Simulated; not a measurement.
Values are calculated unless marked as measured or tabulated.
Question: All-electron atom: Rn46+ in [Kr] 4d4 (the NIST ground configuration). Level of theory: scalar-relativistic Kohn-Sham, PBE, spin-unpolarised, spherical densities, point nucleus (a radial shooting solver on a logarithmic mesh with Libxc functionals). Some entries of the table are withheld. Estimate them.

orbital,occ.,eigenvalue (eV),<r^2> (bohr^2)
1s,2,-100898.8,0.0003148
2s,2,(1),0.004742
2p,6,-17472.16,0.004114
3s,2,-6588.928,0.02983
3p,6,(2),0.03107
3d,10,-5085.999,(3)
4s,2,-2985.467,(4)
4p,6,-2701.404,0.1317
4d,4,-2415.014,0.1318

Answer: 
(1) 2s eigenvalue (eV): -20209.98
(2) 3p eigenvalue (eV): -5810.943
(3) 3d <r^2> (bohr^2): 0.02555
(4) 4s <r^2> (bohr^2): 0.1207

Cost: the run behind this took 0.15 s of wall time on one thread (processor not recorded).
